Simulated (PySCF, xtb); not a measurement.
In(H)3(HOMe) (CH7InO), SMILES OC.[InH3] (of its parts, which are bonded in the computed structure), neutral, multiplicity 1.

GFN2-xTB (xtb) at its own geometry gives an orbital gap of 6.24 eV and a dipole moment of 4.54 D.

Coordinates come from a PBE0-D3(BJ)/def2-SVP optimisation. The def2 effective core potentials stand for the cores of In; spin–orbit coupling is left out.

Question: What does PySCF with HF/def2-TZVPD give? (An estimate is asked for; the answer gives what the named calculation found.)

Answer: gap 11.41 eV (levels -10.30 and 1.11 eV), dipole 3.97 D.
